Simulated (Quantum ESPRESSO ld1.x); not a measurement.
Am49+, 46 electrons, occupied as [Kr] 4d10.

Method: scalar-relativistic Kohn-Sham, LDA (Slater exchange, VWN5 correlation), spin-polarised, spherical densities, point nucleus; computed with ld1.x of Quantum ESPRESSO 7.5.

Energy parts (eV):
part                      energy
total                  -782487.1
kinetic                 943177.9
electron-nucleus      -1883982.9
Hartree                 168852.8
exchange-correlation    -10534.8

Orbitals (lengths in bohr, moments of r in powers of bohr; <r^-3> diverges for s and p1/2):
| orbital | occ. | eigenvalue (eV) | <1/r> | <r^-3> |
|---|---|---|---|---|
| 1s | 2 | -127916 | 130.6 | - |
| 2s | 2 | -26118.7 | 30.76 | - |
| 2p | 6 | -21852.1 | 25.16 | 54520 |
| 3s | 2 | -8381.69 | 11.38 | - |
| 3p | 6 | -7201.53 | 9.822 | 13640 |
| 3d | 10 | -6247.57 | 9.069 | 1468 |
| 4s | 2 | -3663.24 | 5.325 | - |
| 4p | 6 | -3243.62 | 4.728 | 4374 |
| 4d | 10 | -2868.53 | 4.374 | 460.5 |

The highest occupied level is 4d at -2868.5 eV. Summed over all electrons, <r^2> = 2.285 bohr^2, which gives a Langevin (diamagnetic) susceptibility term of -1.81 x 10^-6 cm^3/mol. For comparison, the ionisation energy in NIST's Atomic Spectra Database is 2874 eV (theoretical). In exact Kohn-Sham theory the highest level is minus the ionisation energy; the functional's error, spin-orbit coupling or QED terms that a run lacks, the filling of open shells and the uncertainty of a tabulated value can all part the two.

Beside tabulated values, note that scalar-relativistic runs lack spin-orbit coupling.

Cost: the calculation behind this took 0.96 s of wall time on one thread (processor not recorded).
